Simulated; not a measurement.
Molecular dynamics of ClGaH2O

The input (input.yaml):

```yaml
crystal:
  periodic: [false, false, false]
  atoms:
    - { symbol: Ga, position_ang: [0.070304, -0.066769, -0.052019] }
    - { symbol: Cl, position_ang: [-0.129976, -0.082579, 2.090678] }
    - { symbol: H, position_ang: [1.418609, 0.191444, -0.75805] }
    - { symbol: O, position_ang: [-1.412282, -0.369937, -0.972902] }
    - { symbol: H, position_ang: [-2.196956, -0.51886, -0.434206] }
basis:
  gaussian: { orbitals: def2-SVP }
hamiltonian:
  xc: pbe0
md:
  timestep: 0.5
  n_steps: 150
  ensemble: nvt_nose_hoover
  temperature: 1500.0
  initial_velocities: maxwell_boltzmann
  seed: 117245
  nose_hoover: { tau: 50.0, chain_length: 5 }
```

Launched with:

```bash
$ dft run input.yaml --threads 1 --pin off --max-ram 2048MiB --backend cpu --events-out ev --progress --plain --runs-dir out
```

It starts from a relaxed structure.

Output, in part (one step line in 2, the closing report, with atoms numbered from 0):

```
md step     0: t =     0.00 fs  T =  1500.0 K  F+E_penalty+E_count = -66956.98683751 eV  E_kin = 0.581670 eV  conserved = -66956.40516751 eV  (24 SCF iters)
md step     2: t =     1.00 fs  T =  1313.9 K  F+E_penalty+E_count = -66956.91232332 eV  E_kin = 0.509501 eV  conserved = -66956.40282773 eV  (24 SCF iters)
md step     4: t =     2.00 fs  T =  1098.1 K  F+E_penalty+E_count = -66956.82595095 eV  E_kin = 0.425839 eV  conserved = -66956.40016769 eV  (24 SCF iters)
md step     6: t =     3.00 fs  T =  1159.0 K  F+E_penalty+E_count = -66956.85286667 eV  E_kin = 0.449456 eV  conserved = -66956.40360092 eV  (24 SCF iters)
md step     8: t =     4.00 fs  T =  1106.6 K  F+E_penalty+E_count = -66956.83275104 eV  E_kin = 0.429129 eV  conserved = -66956.40403445 eV  (26 SCF iters)
md step    10: t =     5.00 fs  T =   827.3 K  F+E_penalty+E_count = -66956.72200224 eV  E_kin = 0.320829 eV  conserved = -66956.40185501 eV  (26 SCF iters)
md step    12: t =     6.00 fs  T =   606.3 K  F+E_penalty+E_count = -66956.63483533 eV  E_kin = 0.235096 eV  conserved = -66956.40071278 eV  (26 SCF iters)
md step    14: t =     7.00 fs  T =   621.2 K  F+E_penalty+E_count = -66956.64090528 eV  E_kin = 0.240904 eV  conserved = -66956.40133345 eV  (27 SCF iters)
md step    16: t =     8.00 fs  T =   773.2 K  F+E_penalty+E_count = -66956.70142230 eV  E_kin = 0.299830 eV  conserved = -66956.40347085 eV  (24 SCF iters)
md step    18: t =     9.00 fs  T =   752.9 K  F+E_penalty+E_count = -66956.69418267 eV  E_kin = 0.291975 eV  conserved = -66956.40482071 eV  (24 SCF iters)
md step    20: t =    10.00 fs  T =   441.7 K  F+E_penalty+E_count = -66956.56945851 eV  E_kin = 0.171280 eV  conserved = -66956.40145433 eV  (24 SCF iters)
md step    22: t =    11.00 fs  T =   295.0 K  F+E_penalty+E_count = -66956.51100473 eV  E_kin = 0.114402 eV  conserved = -66956.40032691 eV  (25 SCF iters)
md step    24: t =    12.00 fs  T =   450.7 K  F+E_penalty+E_count = -66956.57443530 eV  E_kin = 0.174763 eV  conserved = -66956.40397862 eV  (24 SCF iters)
md step    26: t =    13.00 fs  T =   458.8 K  F+E_penalty+E_count = -66956.57627052 eV  E_kin = 0.177931 eV  conserved = -66956.40349454 eV  (24 SCF iters)
md step    28: t =    14.00 fs  T =   308.4 K  F+E_penalty+E_count = -66956.51514417 eV  E_kin = 0.119606 eV  conserved = -66956.40146965 eV  (24 SCF iters)
md step    30: t =    15.00 fs  T =   273.4 K  F+E_penalty+E_count = -66956.50027840 eV  E_kin = 0.106033 eV  conserved = -66956.40080891 eV  (25 SCF iters)
md step    32: t =    16.00 fs  T =   460.1 K  F+E_penalty+E_count = -66956.57273436 eV  E_kin = 0.178428 eV  conserved = -66956.40177815 eV  (27 SCF iters)
md step    34: t =    17.00 fs  T =   713.6 K  F+E_penalty+E_count = -66956.67153635 eV  E_kin = 0.276719 eV  conserved = -66956.40393854 eV  (26 SCF iters)
md step    36: t =    18.00 fs  T =   730.6 K  F+E_penalty+E_count = -66956.67631356 eV  E_kin = 0.283330 eV  conserved = -66956.40431027 eV  (26 SCF iters)
md step    38: t =    19.00 fs  T =   526.5 K  F+E_penalty+E_count = -66956.59112766 eV  E_kin = 0.204167 eV  conserved = -66956.40026067 eV  (26 SCF iters)
md step    40: t =    20.00 fs  T =   599.4 K  F+E_penalty+E_count = -66956.61849520 eV  E_kin = 0.232448 eV  conserved = -66956.40115297 eV  (26 SCF iters)
md step    42: t =    21.00 fs  T =   857.6 K  F+E_penalty+E_count = -66956.71925815 eV  E_kin = 0.332548 eV  conserved = -66956.40445092 eV  (26 SCF iters)
md step    44: t =    22.00 fs  T =   866.3 K  F+E_penalty+E_count = -66956.71790564 eV  E_kin = 0.335930 eV  conserved = -66956.40300662 eV  (26 SCF iters)
md step    46: t =    23.00 fs  T =   755.4 K  F+E_penalty+E_count = -66956.66975538 eV  E_kin = 0.292927 eV  conserved = -66956.40101242 eV  (26 SCF iters)
md step    48: t =    24.00 fs  T =   813.1 K  F+E_penalty+E_count = -66956.68874938 eV  E_kin = 0.315289 eV  conserved = -66956.40078826 eV  (27 SCF iters)
md step    50: t =    25.00 fs  T =  1077.5 K  F+E_penalty+E_count = -66956.78905101 eV  E_kin = 0.417831 eV  conserved = -66956.40254736 eV  (27 SCF iters)
md step    52: t =    26.00 fs  T =  1278.3 K  F+E_penalty+E_count = -66956.86426366 eV  E_kin = 0.495707 eV  conserved = -66956.40512914 eV  (26 SCF iters)
md step    54: t =    27.00 fs  T =  1097.9 K  F+E_penalty+E_count = -66956.78702956 eV  E_kin = 0.425726 eV  conserved = -66956.40331040 eV  (24 SCF iters)
md step    56: t =    28.00 fs  T =   848.9 K  F+E_penalty+E_count = -66956.68187446 eV  E_kin = 0.329203 eV  conserved = -66956.39906688 eV  (24 SCF iters)
md step    58: t =    29.00 fs  T =  1020.1 K  F+E_penalty+E_count = -66956.74810909 eV  E_kin = 0.395562 eV  conserved = -66956.40331461 eV  (24 SCF iters)
md step    60: t =    30.00 fs  T =  1135.6 K  F+E_penalty+E_count = -66956.78879229 eV  E_kin = 0.440369 eV  conserved = -66956.40460798 eV  (24 SCF iters)
md step    62: t =    31.00 fs  T =   932.1 K  F+E_penalty+E_count = -66956.70197099 eV  E_kin = 0.361435 eV  conserved = -66956.40200407 eV  (26 SCF iters)
md step    64: t =    32.00 fs  T =   723.9 K  F+E_penalty+E_count = -66956.61553953 eV  E_kin = 0.280722 eV  conserved = -66956.40054943 eV  (25 SCF iters)
md step    66: t =    33.00 fs  T =   735.0 K  F+E_penalty+E_count = -66956.61670989 eV  E_kin = 0.285007 eV  conserved = -66956.40131787 eV  (24 SCF iters)
md step    68: t =    34.00 fs  T =   843.1 K  F+E_penalty+E_count = -66956.65685223 eV  E_kin = 0.326925 eV  conserved = -66956.40401917 eV  (24 SCF iters)
md step    70: t =    35.00 fs  T =   679.8 K  F+E_penalty+E_count = -66956.58935184 eV  E_kin = 0.263608 eV  conserved = -66956.40443150 eV  (24 SCF iters)
md step    72: t =    36.00 fs  T =   296.9 K  F+E_penalty+E_count = -66956.43230101 eV  E_kin = 0.115116 eV  conserved = -66956.39878224 eV  (26 SCF iters)
md step    74: t =    37.00 fs  T =   371.0 K  F+E_penalty+E_count = -66956.46158507 eV  E_kin = 0.143870 eV  conserved = -66956.40120323 eV  (26 SCF iters)
md step    76: t =    38.00 fs  T =   653.0 K  F+E_penalty+E_count = -66956.57100667 eV  E_kin = 0.253217 eV  conserved = -66956.40478567 eV  (26 SCF iters)
md step    78: t =    39.00 fs  T =   622.2 K  F+E_penalty+E_count = -66956.55199019 eV  E_kin = 0.241296 eV  conserved = -66956.40221988 eV  (24 SCF iters)
md step    80: t =    40.00 fs  T =   532.1 K  F+E_penalty+E_count = -66956.51087596 eV  E_kin = 0.206335 eV  conserved = -66956.40013299 eV  (24 SCF iters)
md step    82: t =    41.00 fs  T =   694.8 K  F+E_penalty+E_count = -66956.56988446 eV  E_kin = 0.269445 eV  conserved = -66956.40045225 eV  (24 SCF iters)
md step    84: t =    42.00 fs  T =  1070.2 K  F+E_penalty+E_count = -66956.71110270 eV  E_kin = 0.414992 eV  conserved = -66956.40285547 eV  (26 SCF iters)
md step    86: t =    43.00 fs  T =  1298.0 K  F+E_penalty+E_count = -66956.79214272 eV  E_kin = 0.503328 eV  conserved = -66956.40500526 eV  (26 SCF iters)
md step    88: t =    44.00 fs  T =  1137.0 K  F+E_penalty+E_count = -66956.71602367 eV  E_kin = 0.440891 eV  conserved = -66956.40112804 eV  (26 SCF iters)
md step    90: t =    45.00 fs  T =  1103.8 K  F+E_penalty+E_count = -66956.69208574 eV  E_kin = 0.428035 eV  conserved = -66956.39884398 eV  (26 SCF iters)
md step    92: t =    46.00 fs  T =  1458.5 K  F+E_penalty+E_count = -66956.82437822 eV  E_kin = 0.565590 eV  conserved = -66956.40406107 eV  (26 SCF iters)
md step    94: t =    47.00 fs  T =  1579.5 K  F+E_penalty+E_count = -66956.85821819 eV  E_kin = 0.612484 eV  conserved = -66956.40382806 eV  (26 SCF iters)
md step    96: t =    48.00 fs  T =  1376.1 K  F+E_penalty+E_count = -66956.76432541 eV  E_kin = 0.533611 eV  conserved = -66956.40121110 eV  (26 SCF iters)
md step    98: t =    49.00 fs  T =  1190.0 K  F+E_penalty+E_count = -66956.68027809 eV  E_kin = 0.461466 eV  conserved = -66956.40001957 eV  (27 SCF iters)
md step   100: t =    50.00 fs  T =  1210.6 K  F+E_penalty+E_count = -66956.67878140 eV  E_kin = 0.469445 eV  conserved = -66956.40066450 eV  (27 SCF iters)
md step   102: t =    51.00 fs  T =  1330.9 K  F+E_penalty+E_count = -66956.71684658 eV  E_kin = 0.516112 eV  conserved = -66956.40305416 eV  (26 SCF iters)
md step   104: t =    52.00 fs  T =  1203.5 K  F+E_penalty+E_count = -66956.65737841 eV  E_kin = 0.466685 eV  conserved = -66956.40427805 eV  (26 SCF iters)
md step   106: t =    53.00 fs  T =   750.8 K  F+E_penalty+E_count = -66956.46804311 eV  E_kin = 0.291147 eV  conserved = -66956.39913346 eV  (26 SCF iters)
md step   108: t =    54.00 fs  T =   636.0 K  F+E_penalty+E_count = -66956.41745127 eV  E_kin = 0.246620 eV  conserved = -66956.39893782 eV  (27 SCF iters)
md step   110: t =    55.00 fs  T =   897.5 K  F+E_penalty+E_count = -66956.51683157 eV  E_kin = 0.348016 eV  conserved = -66956.40397943 eV  (26 SCF iters)
md step   112: t =    56.00 fs  T =   875.0 K  F+E_penalty+E_count = -66956.49828741 eV  E_kin = 0.339320 eV  conserved = -66956.40263884 eV  (26 SCF iters)
md step   114: t =    57.00 fs  T =   611.5 K  F+E_penalty+E_count = -66956.38648505 eV  E_kin = 0.237139 eV  conserved = -66956.40008767 eV  (26 SCF iters)
md step   116: t =    58.00 fs  T =   457.7 K  F+E_penalty+E_count = -66956.32099993 eV  E_kin = 0.177477 eV  conserved = -66956.39928470 eV  (27 SCF iters)
md step   118: t =    59.00 fs  T =   553.0 K  F+E_penalty+E_count = -66956.35413891 eV  E_kin = 0.214458 eV  conserved = -66956.40028712 eV  (26 SCF iters)
md step   120: t =    60.00 fs  T =   742.8 K  F+E_penalty+E_count = -66956.42377420 eV  E_kin = 0.288061 eV  conserved = -66956.40286718 eV  (26 SCF iters)
md step   122: t =    61.00 fs  T =   672.7 K  F+E_penalty+E_count = -66956.38956195 eV  E_kin = 0.260876 eV  conserved = -66956.40328905 eV  (26 SCF iters)
md step   124: t =    62.00 fs  T =   398.7 K  F+E_penalty+E_count = -66956.27190783 eV  E_kin = 0.154594 eV  conserved = -66956.39733511 eV  (27 SCF iters)
md step   126: t =    63.00 fs  T =   634.3 K  F+E_penalty+E_count = -66956.36103185 eV  E_kin = 0.245975 eV  conserved = -66956.40003719 eV  (26 SCF iters)
md step   128: t =    64.00 fs  T =  1083.4 K  F+E_penalty+E_count = -66956.53072368 eV  E_kin = 0.420118 eV  conserved = -66956.40483816 eV  (26 SCF iters)
md step   130: t =    65.00 fs  T =  1055.6 K  F+E_penalty+E_count = -66956.50567485 eV  E_kin = 0.409353 eV  conserved = -66956.40216013 eV  (26 SCF iters)
md step   132: t =    66.00 fs  T =   781.3 K  F+E_penalty+E_count = -66956.38662352 eV  E_kin = 0.302954 eV  conserved = -66956.39918102 eV  (26 SCF iters)
md step   134: t =    67.00 fs  T =   696.3 K  F+E_penalty+E_count = -66956.34525799 eV  E_kin = 0.270020 eV  conserved = -66956.39832728 eV  (27 SCF iters)
md step   136: t =    68.00 fs  T =   947.3 K  F+E_penalty+E_count = -66956.43555717 eV  E_kin = 0.367327 eV  conserved = -66956.39980336 eV  (26 SCF iters)
md step   138: t =    69.00 fs  T =  1298.8 K  F+E_penalty+E_count = -66956.56356070 eV  E_kin = 0.503636 eV  conserved = -66956.40338375 eV  (26 SCF iters)
md step   140: t =    70.00 fs  T =  1272.9 K  F+E_penalty+E_count = -66956.53948111 eV  E_kin = 0.493593 eV  conserved = -66956.40303448 eV  (26 SCF iters)
md step   142: t =    71.00 fs  T =  1056.6 K  F+E_penalty+E_count = -66956.43642594 eV  E_kin = 0.409713 eV  conserved = -66956.39555871 eV  (26 SCF iters)
md step   144: t =    72.00 fs  T =  1489.7 K  F+E_penalty+E_count = -66956.59776015 eV  E_kin = 0.577683 eV  conserved = -66956.40133709 eV  (26 SCF iters)
md step   146: t =    73.00 fs  T =  1954.6 K  F+E_penalty+E_count = -66956.76412250 eV  E_kin = 0.757966 eV  conserved = -66956.40468280 eV  (26 SCF iters)
md step   148: t =    74.00 fs  T =  1855.3 K  F+E_penalty+E_count = -66956.70340939 eV  E_kin = 0.719434 eV  conserved = -66956.40089476 eV  (26 SCF iters)
md step   150: t =    75.00 fs  T =  1599.5 K  F+E_penalty+E_count = -66956.58582805 eV  E_kin = 0.620242 eV  conserved = -66956.39831859 eV  (25 SCF iters)
Total energy: -66956.58585448 eV, -2460.6091453483 hartree
Atom 0 at     0.052314    -0.080352    -0.042166 Å, force    -1.395937    -0.065454     0.256771 eV/Å
Atom 1 at    -0.092923    -0.067884     2.124960 Å, force    -0.008612    -0.119876    -0.363741 eV/Å
Atom 2 at     1.284963     0.357090    -0.795049 Å, force     0.576599     0.083139    -0.249947 eV/Å
Atom 3 at    -1.397205    -0.338430    -1.058110 Å, force    -2.937397    -1.482305     0.309078 eV/Å
Atom 4 at    -2.361355    -0.761863    -0.931914 Å, force     3.765346     1.584495     0.047839 eV/Å
Dipole moment:    -0.081157    -0.156543    -0.177272 e Å
```

All steps were run. The conserved energy stayed within 2 meV per atom of its start (net change 1.4 meV per atom), so the integration is sound. The mean temperature of the second half is 32 % below the set value. A run of 0.075 ps of so small a system gives no equilibrium averages.

The same pairs are bonded in the first frame and the last. Pairs count as bonded within 1.25 times the sum of covalent radii (0.12 Å more for H–H).

Last frame:

```xyz
5
Properties=species:S:1:pos:R:3
Ga 0.052 -0.080 -0.042
Cl -0.093 -0.068 2.125
H 1.285 0.357 -0.795
O -1.397 -0.338 -1.058
H -2.361 -0.762 -0.932
```

Time of the run: 5.7 min on 1 thread of Arm Neoverse V1, on a shared host, peak memory 0.14 GiB.
